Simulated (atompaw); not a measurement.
Building the PAW (atompaw) potential for gold (PBE, scalar-relativistic).

The input file (atompaw 4.2.0.5):

```
Au 79
GGA-PBE scalarrelativistic loggrid 2001 logderivrange -3 5 201
6 6 5 4 0 0
6 0 0
6 1 0
0 0 0
c
c
c
c
c
v
c
c
c
c
v
c
c
v
c
2
2.85 2.55 2.85 1.70
y
-0.55
n
y
1.2
n
y
2.7
n
custom rrkj gramschmidtortho sinc
bessel
2.85
2.85
2.85
2.85
1.60
1.60
PWSCFOUT
UPFDX 0.0125d0 UPFXMIN -7.d0 UPFZMESH 79.d0
END
```

Command:

```bash
atompaw < Au.input > Au.log
```

Resulting log (summary file):

```
Completed calculations for Au (AE)

 Exchange-correlation type: GGA, Perdew-Burke-Ernzerhof

 Radial integration grid is logarithmic
 r0 =   8.6915222E-05 h =   6.8663025E-03   n =      2001 rmax =   8.0000000E+01

 Scalar relativistic calculation

 AEatom converged in  33 iterations
   nz     =  79.00
   delta  =       4.319972459619E-15

 All Electron Orbital energies:
  n  l      occupancy      energy
  1  0      2.0000000E+00 -5.9384772E+03
  2  0      2.0000000E+00 -1.0482642E+03
  3  0      2.0000000E+00 -2.4789069E+02
  4  0      2.0000000E+00 -5.4291855E+01
  5  0      2.0000000E+00 -8.5903974E+00
  6  0      0.0000000E+00 -9.7100421E-01
  2  1      6.0000000E+00 -9.0615498E+02
  3  1      6.0000000E+00 -2.0668043E+02
  4  1      6.0000000E+00 -4.0782022E+01
  5  1      6.0000000E+00 -5.0231885E+00
  6  1      0.0000000E+00 -4.9327173E-01
  3  2      1.0000000E+01 -1.6270694E+02
  4  2      1.0000000E+01 -2.4574652E+01
  5  2      1.0000000E+01 -1.1266061E+00
  4  3      1.4000000E+01 -6.5841326E+00

 Total energy
   Total                    :   -38023.05073966706550

 ---
 Completed calculations for Au (SC)

 Exchange-correlation type: GGA, Perdew-Burke-Ernzerhof

 Radial integration grid is logarithmic
 r0 =   8.6915222E-05 h =   6.8663025E-03   n =      2001 rmax =   8.0000000E+01

 Scalar relativistic calculation

 SCatom converged in   4 iterations
   nz     =  79.00
   delta  =       5.673511463226E-17

 Valence Electron Orbital energies:
  n  l      occupancy      energy
   6  0      0.0000000E+00 -9.7100421E-01
   6  1      0.0000000E+00 -4.9327173E-01
   5  2      1.0000000E+01 -1.1266061E+00

 Total energy
   Total                    :   -38023.05073962744791
   Valence                  :     -774.19715512346033

 PAW parameters:
       lmax =            2
         rc =    2.8629158324224671
        irc =         1516
   rc_shape =    2.5650456126435639
    rc_vloc =    2.8629158324224671
    rc_core =    1.7106056455130134
   Vloc: truncated form - Vps(r)=A.sin(qr)/r for r<rc
   Projector type: RRKJ pseudization + Gram-Schmidt ortho.
   Sinc^2 compensation charge shape zeroed at   2.5650E+00

 Number of basis functions     6
 No.   n  nodes  l      Energy         Cp coeff         Occ
  1    6    5    0   -0.9710042E+00  0.1000000E+01  0.0000000E+00
  2  999    6    0   -0.5500000E+00  0.1567350E-01  0.0000000E+00
  3    6    4    1   -0.4932717E+00  0.1000000E+01  0.0000000E+00
  4  999    5    1    0.1200000E+01  0.1410123E+00  0.0000000E+00
  5    5    2    2   -0.1126606E+01  0.1000000E+01  0.1000000E+02
  6  999    3    2    0.2700000E+01  0.3322830E+00  0.0000000E+00

 Eigenvalues of overlap operator (in the basis of projectors):
    1        5.55837256E-02
    2        2.09072435E-01
    3        4.11253606E-01
    4        5.31113418E-01
    5        1.81334407E+00
    6        2.58279732E+00

 Orbital leakage outside PAW augmentation regions
   orb  is_core?  %out_of_sphere
   1 0    T           0.00
   2 0    T           0.00
   3 0    T           0.00
   4 0    T          -0.00
   5 0    T           0.00
   6 0    F          35.62
   2 1    T          -0.00
   3 1    T           0.00
   4 1    T           0.00
   5 1    T           0.06
   6 1    F          69.91
   3 2    T           0.00
   4 2    T           0.00
   5 2    F           5.07
   4 3    T           0.00

 Summary of PAW energies
   Total valence energy     :   -774.19715858247923
   Smooth energy            :     50.24560955177768
   One center               :   -824.44276813425688
   Smooth kinetic           :     50.18149696345635
   Vloc energy              :     14.91194774177360
   Smooth exch-corr         :    -17.48088072649304
   One-center xc            :   -706.68485171174905
```

The run took about 9.8 s on one core of a shared server CPU.
